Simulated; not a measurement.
Values are calculated unless marked as measured or tabulated.
Correlation energies from several functionals, in hartree. Species: O6+ [He]; B3+ [He]; S4+ [Ne] 3s2; Cn [Rn] 5f14 6d10 7s2. Level of theory: non-relativistic Kohn-Sham, exchange-only B88, spin-polarised, spherical densities, point nucleus (a radial shooting solver on a logarithmic mesh with Libxc functionals). Every spin shell is full or empty, so the densities are truly spherical. Functionals are evaluated on that one density, not self-consistently.

functional        O6+        B3+       S4+       Cn
PW92         -0.18912   -0.16256   -1.0298  -12.202
PZ           -0.18877   -0.16186   -1.0280  -12.220
Wigner       -0.10850   -0.10593  -0.63344  -6.0858
PBEsol      -0.061244  -0.059419  -0.53264  -8.2393
P86         -0.070453  -0.052702  -0.51878  -8.2915
PW91        -0.059529  -0.055220  -0.50096  -7.9217
AM05         -0.16485   -0.14167  -0.92810  -11.578
TPSS        -0.048405  -0.047368  -0.45255  -7.4124
revTPSS     -0.050541  -0.049740  -0.46391  -7.4645
SCAN        -0.043572  -0.042305  -0.45502  -7.4734
r2SCAN      -0.043572  -0.042305  -0.45926  -7.4734
B95         -0.069746  -0.060228  -0.55414  -9.2830
Tao-Mo      -0.032945  -0.032185  -0.40848  -7.2887

Cost: 4 timed runs behind this took 0.07 to 0.4 s of wall time each, on one thread (processor not recorded).
